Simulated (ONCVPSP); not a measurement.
## lutetium: ONCV pseudisation with revPBE, scalar-relativistic reference atom.

The input file (ONCVPSP 4.0.1):

```
# ATOM AND REFERENCE CONFIGURATION
# atsym  z   nc   nv     iexc    psfile
  Lu 71.00    9    5  -102130      upf
#
#   n    l    f
    1    0    2.00
    2    0    2.00
    2    1    6.00
    3    0    2.00
    3    1    6.00
    3    2   10.00
    4    0    2.00
    4    1    6.00
    4    2   10.00
    4    3   14.00
    5    0    2.00
    5    1    6.00
    5    2    1.00
    6    0    2.00
#
# PSEUDOPOTENTIAL AND OPTIMIZATION
# lmax
    3
#
#   l,   rc,      ep,       ncon, nbas, qcut
    0    1.70    0.00    4    8    8.20
    1    1.70    0.00    3    7    9.60
    2    3.40    0.00    3    7    3.70
    3    1.25    0.00    3    7   13.80
#
# LOCAL POTENTIAL
# lloc, lpopt,  rc(5),   dvloc0
    3    5    1.25    0.00
#
# VANDERBILT-KLEINMAN-BYLANDER PROJECTORs
# l, nproj, debl
    0    2    2.30
    1    2    1.30
    2    1    3.20
    3    0    2.50
#
# MODEL CORE CHARGE
# icmod, fcfact, rcfact
    3    2.75    1.25
#
# LOG DERIVATIVE ANALYSIS
# epsh1, epsh2, depsh
   -4.00    5.00    0.02
#
# OUTPUT GRID
# rlmax, drl
    6.00    0.01
#
# TEST CONFIGURATIONS
# ncnf
    4
# nvcnf
#   n    l    f
    5
    4    3   14.00
    5    0    2.00
    5    1    6.00
    5    2    1.00
    6    0    1.00
#
    5
    4    3   14.00
    5    0    2.00
    5    1    6.00
    5    2    1.00
    6    0    0.00
#
    5
    4    3   14.00
    5    0    2.00
    5    1    6.00
    5    2    0.00
    6    0    0.00
#
    5
    4    3   14.00
    5    0    2.00
    5    1    6.00
    5    2    1.50
    6    0    1.50
#
```

Command:

```bash
oncvpsp.x < Lu.dat > Lu.out
```

Output (shortened: citation, most of the input echo, consistency checks and plot data are left out):

```
ONCVPSP  (Optimized Norm-Conservinng Vanderbilt PSeudopotential)
scalar-relativistic version 4.0.1

#   n    l    f        energy (Ha)
    1    0    2.00    -2.3243291E+03
    2    0    2.00    -3.9565556E+02
    2    1    6.00    -3.4801914E+02
    3    0    2.00    -8.9666679E+01
    3    1    6.00    -7.5374797E+01
    3    2   10.00    -5.8237122E+01
    4    0    2.00    -1.7852270E+01
    4    1    6.00    -1.3164190E+01
    4    2   10.00    -7.0533115E+00
    4    3   14.00    -3.5330167E-01
    5    0    2.00    -2.2440693E+00
    5    1    6.00    -1.1635581E+00
    5    2    1.00    -6.2674889E-02
    6    0    2.00    -1.6960402E-01

Reference configufation results
  iterations    40
  all-electron total energy (Ha)   -1.45636775D+04

Begin loop to  construct optimized pseudo wave functions
and semi-local pseudopoentials for all angular momenta

Calculating optimized projector #   1

 for l=   0

    Fraction of norm inside rc  0.903059
    Optimizing pswf for qcut=   8.20 a_B^-1,  ecut=  33.62 Ha
    Residual kinetic energy error=  1.63D-07 Ha

    Energy error per electron        Cutoff
         Ha          eV             Ha
         0.01000     0.27211       17.08
         0.00100     0.02721       21.86
         0.00010     0.00272       25.82
         0.00001     0.00027       28.82

Calculating optimized projector #   2

 for l=   0

    Fraction of norm inside rc  0.039771
    Optimizing pswf for qcut=   8.20 a_B^-1,  ecut=  33.62 Ha
    Residual kinetic energy error=  7.63D-08 Ha

    Energy error per electron        Cutoff
         Ha          eV             Ha
         0.01000     0.27211       12.59
         0.00100     0.02721       18.85
         0.00010     0.00272       23.77
         0.00001     0.00027       27.65

   Wellstate for l =  1  n =  6
     eigenvalue =   0.1364
     asymptotic potential =   0.6364
     half-point radius =  4.8865

Calculating optimized projector #   1

 for l=   1

    Fraction of norm inside rc  0.764998
    Optimizing pswf for qcut=   9.60 a_B^-1,  ecut=  46.11 Ha
    Residual kinetic energy error=  3.46D-08 Ha

    Energy error per electron        Cutoff
         Ha          eV             Ha
         0.01000     0.27211       19.86
         0.00100     0.02721       27.21
         0.00010     0.00272       32.82
         0.00001     0.00027       37.33

Calculating optimized projector #   2

 for l=   1

    Fraction of norm inside rc  0.066579
    Optimizing pswf for qcut=   9.60 a_B^-1,  ecut=  46.11 Ha
    Residual kinetic energy error=  6.50D-09 Ha

    Energy error per electron        Cutoff
         Ha          eV             Ha
         0.01000     0.27211       12.61
         0.00100     0.02721       22.93
         0.00010     0.00272       29.58
         0.00001     0.00027       34.84

Calculating optimized projector #   1

 for l=   2

    Fraction of norm inside rc  0.697771
    Optimizing pswf for qcut=   3.70 a_B^-1,  ecut=   6.86 Ha
    Residual kinetic energy error=  3.16D-05 Ha

    Energy error per electron        Cutoff
         Ha          eV             Ha
         0.01000     0.27211        4.28
         0.00100     0.02721        5.36
         0.00010     0.00272        6.71
         0.00001     0.00027       15.15

Calculating optimized projector #   1

 for l=   3

    Fraction of norm inside rc  0.901475
    Optimizing pswf for qcut=  13.80 a_B^-1,  ecut=  95.19 Ha
    Residual kinetic energy error=  1.37D-05 Ha

    Energy error per electron        Cutoff
         Ha          eV             Ha
         0.01000     0.27211       72.46
         0.00100     0.02721       81.30
         0.00010     0.00272       88.43
         0.00001     0.00027      128.72

Construct Vanderbilt / Kleinmman-Bylander projectors

B matrix Hermiticity error, ll=   0
   1   2    2.1169E-04

  Orthonormal projector coefficients  2.5405E+01 -3.3736E+00

B matrix Hermiticity error, ll=   1
   1   2    1.3280E-04

  Orthonormal projector coefficients  2.3155E+01 -3.8682E+00

Model core correction analysis
  based on d2Exc/dn_idn_j

d2excae - all-electron derivatives

   -2.138210D-02   -1.190790D-02   -8.635721D-03   -2.265129D-03
   -9.461943D-04
   -1.190770D-02   -2.744486D-02   -2.383697D-02   -6.790315D-03
   -1.298436D-03
   -8.635559D-03   -2.383692D-02   -2.463298D-02   -1.059952D-02
   -2.514964D-03
   -2.265063D-03   -6.790195D-03   -1.059947D-02   -1.808980D-02
   -1.850848D-02
   -9.460894D-04   -1.298116D-03   -2.514231D-03   -1.850369D-02
   -2.783285D-02

d2excps - pseudofunction derivatives with no core correction

   -3.682116D-02   -1.708563D-02   -1.093725D-02   -1.694735D-03
   -1.362104D-03
   -1.708551D-02   -2.696291D-02   -2.416340D-02   -5.267399D-03
   -1.232632D-03
   -1.093711D-02   -2.416335D-02   -2.522395D-02   -9.699338D-03
   -2.478444D-03
   -1.694634D-03   -5.267070D-03   -9.699022D-03   -2.092075D-02
   -1.940668D-02
   -1.362004D-03   -1.232304D-03   -2.477640D-03   -1.940174D-02
   -2.782309D-02

rms 2nd derivative error    3.579207E-03

rmatch, rhocmatch    0.6302   71.6242

Teter function model core charge with specified parameters

d2excps - pseudofunction derivatives with core correction

   -3.051361D-02   -1.599158D-02   -1.062334D-02   -1.693522D-03
   -1.259271D-03
   -1.599144D-02   -2.674997D-02   -2.410666D-02   -5.271193D-03
   -1.210820D-03
   -1.062320D-02   -2.410659D-02   -2.521714D-02   -9.702863D-03
   -2.471369D-03
   -1.693421D-03   -5.270862D-03   -9.702546D-03   -2.092102D-02
   -1.940670D-02
   -1.259167D-03   -1.210490D-03   -2.470565D-03   -1.940176D-02
   -2.782093D-02

rms 2nd derivative error    2.386054E-03

Pseudoatom total energy -256.200555

Diagnostic tests using Vanderbilt-Kleinman-Bylander pseudopotentials
  1 or more projectors used as specified by nproj input data

   l    rcore       rmatch      e in        delta e   norm test  slope test

   0   1.7010916   1.7527405  -2.2440693  -0.0000039   1.0001859   1.0001840
   0   1.7010916   1.7527405  -0.1696040   0.0000029   1.0000393   1.0000370

   1   1.7010916   1.7527405  -1.1635581  -0.0000111   1.0001278   1.0001370
   1   1.7010916   1.7527405   0.1364419  -0.0000051   1.0002965   1.0002965

   2   3.4048146   3.5081922  -0.0626749  -0.0000218   0.9999768   0.9997328

   3   1.2538070   1.2918753  -0.3533017  -0.0000150   0.9999801   0.9999750

 Testing for bound ghosts
   n   l    E NL Schr. Eq   E Basis Diag.   E Cutoff

       0                      -16.652360     91.17  WARNING - GHOST(-)
   1   0       -2.244073       -2.243239     91.17
   2   0       -0.169601       -0.085035     91.17

       1                       -3.169848     76.99  WARNING - GHOST(-)
   2   1       -1.163569       -1.161251     76.99

       2                     -609.474411     15.87  WARNING - GHOST(-)
   3   2       -0.062697       -0.057004     15.87

 Testing for highly-localized positive-energy ghosts
       l    <radius>/rc     E Basis Diag.   E Cutoff

Test configuration 0

   n   l     f        eae           eps        diff
   1   0  2.0000-2324.32911568
   2   0  2.0000 -395.65555912
   2   1  6.0000 -348.01913854
   3   0  2.0000  -89.66667905
   3   1  6.0000  -75.37479674
   3   2 10.0000  -58.23712176
   4   0  2.0000  -17.85226971
   4   1  6.0000  -13.16418987
   4   2 10.0000   -7.05331152
   4   3 14.0000   -0.35330167   -0.35331671   -1.50D-05
   5   0  2.0000   -2.24406930   -2.24407319   -3.89D-06
   5   1  6.0000   -1.16355811   -1.16356917   -1.11D-05
   5   2  1.0000   -0.06267489   -0.06269668   -2.18D-05
   6   0  2.0000   -0.16960402   -0.16960108    2.94D-06

    Total energies and differences
      AE_ref= -1.45636775D+04  AE_tst= -1.45636775D+04  dif=  0.00D+00
      PS_ref= -2.56200555D+02  PS_tst= -2.56200555D+02  dif= -1.71D-13
      PSP excitation error=  1.71D-13

Test configuration 1

   n   l     f        eae           eps        diff
   1   0  2.0000-2324.57577191
   2   0  2.0000 -395.90085105
   2   1  6.0000 -348.26450371
   3   0  2.0000  -89.91160843
   3   1  6.0000  -75.61973459
   3   2 10.0000  -58.48203855
   4   0  2.0000  -18.09730017
   4   1  6.0000  -13.40923609
   4   2 10.0000   -7.29831548
   4   3 14.0000   -0.59821706   -0.60179393   -3.58D-03
   5   0  2.0000   -2.48928328   -2.49189638   -2.61D-03
   5   1  6.0000   -1.40900580   -1.41108965   -2.08D-03
   5   2  1.0000   -0.28582988   -0.28652573   -6.96D-04
   6   0  1.0000   -0.37096195   -0.37128717   -3.25D-04

    Total energies and differences
      AE_ref= -1.45636775D+04  AE_tst= -1.45634096D+04  dif=  2.68D-01
      PS_ref= -2.56200555D+02  PS_tst= -2.55932497D+02  dif=  2.68D-01
      PSP excitation error= -1.50D-04

Test configuration 2

psatom: WARNING lschvkbb convergence error n,l,iter=   3   2   5
ea(ii),et,emin,emax -7.449664E-02 -8.194630E-02 -8.194630E-02 -8.194630E-02
run_config: WARNING for fully non-local PS atom, stg. 1
 WARNING no output for configuration 3

Test configuration 3

psatom: WARNING lschvkbb convergence error n,l,iter=   3   2   3
ea(ii),et,emin,emax -6.269668E-02 -6.896635E-02 -6.896635E-02 -6.896635E-02
run_config: WARNING for fully non-local PS atom, stg. 1
 WARNING no output for configuration 4

Test configuration 4

   n   l     f        eae           eps        diff
   1   0  2.0000-2324.31127595
   2   0  2.0000 -395.63649784
   2   1  6.0000 -348.00010860
   3   0  2.0000  -89.64801290
   3   1  6.0000  -75.35612898
   3   2 10.0000  -58.21833758
   4   0  2.0000  -17.83338290
   4   1  6.0000  -13.14519030
   4   2 10.0000   -7.03408418
   4   3 14.0000   -0.33384091   -0.33702637   -3.19D-03
   5   0  2.0000   -2.22363397   -2.22578672   -2.15D-03
   5   1  6.0000   -1.14495807   -1.14631713   -1.36D-03
   5   2  1.5000   -0.05384854   -0.05443183   -5.83D-04
   6   0  1.5000   -0.16435405   -0.16379496    5.59D-04

    Total energies and differences
      AE_ref= -1.45636775D+04  AE_tst= -1.45636231D+04  dif=  5.43D-02
      PS_ref= -2.56200555D+02  PS_tst= -2.56146458D+02  dif=  5.41D-02
      PSP excitation error=  2.35D-04
```

Note: ghosts flagged at negative energy: s at -453.1 eV, p at -86.3 eV, d at -16584.6 eV; no localised positive-energy state flagged. A true bound ghost makes a file unfit for plane-wave use.

The run took about 3.5 s on one core of a shared server CPU.
